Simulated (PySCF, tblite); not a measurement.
Isomers of C3H12FNSi2. Computed values, GFN2-xTB/tblite, gas phase, harmonic and unscaled. Errors from tens to a few hundred cm⁻¹ against measured bands are possible. Modes of hydrogen on silicon can be 10 to 20 % off. One conformer each.

Electronic energies: PBE0/pcSseg-1 single points on the GFN2-xTB geometries (PySCF, gas phase).

```tsv
SMILES	electronic energy, lowest = 0 (kcal/mol)
CN[Si@@H](F)[C@H](C)[SiH3]	0.0
CN[SiH2][C@H](F)C[SiH3]	53.9
CNC[C@@H]([SiH3])[SiH2]F	26.3
```

Task: How do GFN2-xTB zero-point energies change the relative energies?

Result: 
```
                    SMILES  ZPE (kcal/mol)  of it from modes above 1550 cm⁻¹  electronic (kcal/mol)  with ZPE, lowest = 0 (kcal/mol)  lowest mode (cm⁻¹)  rings
CN[Si@@H](F)[C@H](C)[SiH3]            90.1                              47.6                    0.0                              0.0                  34      0
  CNC[C@@H]([SiH3])[SiH2]F            89.5                              46.2                   26.3                             25.6                  44      0
   CN[SiH2][C@H](F)C[SiH3]            88.2                              46.5                   53.9                             52.0                  41      0
```

The zero-point energies span 1.9 kcal/mol, from `CN[SiH2][C@H](F)C[SiH3]` to `CN[Si@@H](F)[C@H](C)[SiH3]`. The order is unchanged.

Task: And how do the electronic energies of GFN2-xTB itself compare?

Result: `CN[Si@@H](F)[C@H](C)[SiH3]` 0.0; `CNC[C@@H]([SiH3])[SiH2]F` 13.8; `CN[SiH2][C@H](F)C[SiH3]` 41.0 kcal/mol, lowest = 0. Against the energies above, taken from the same isomer `CN[Si@@H](F)[C@H](C)[SiH3]`, the largest difference is 12.9 kcal/mol.

Task: What do entropy and thermal enthalpy add at 298.15 K and 1 bar (rigid rotor, harmonic oscillator, one conformer each)?

Result: 
```tsv
SMILES	point group	symmetry number	S (cal/(mol K))	H − H(0) (kcal/mol)	ZPE + H − H(0) − TS (kcal/mol)
CN[Si@@H](F)[C@H](C)[SiH3]	C1	1	106.6	7.99	66.3
CNC[C@@H]([SiH3])[SiH2]F	C1	1	103.0	7.49	66.2
CN[SiH2][C@H](F)C[SiH3]	C1	1	105.6	7.83	64.6
```

Wall time of the runs with 19 atoms in the input: PBE0/pcSseg-1 NMR shielding in PySCF (3 runs), 32 to 73 s each. They ran on one thread of Arm Neoverse N1 or Arm Neoverse V1. Each time covers all that its run computed. The hosts were shared with other jobs.
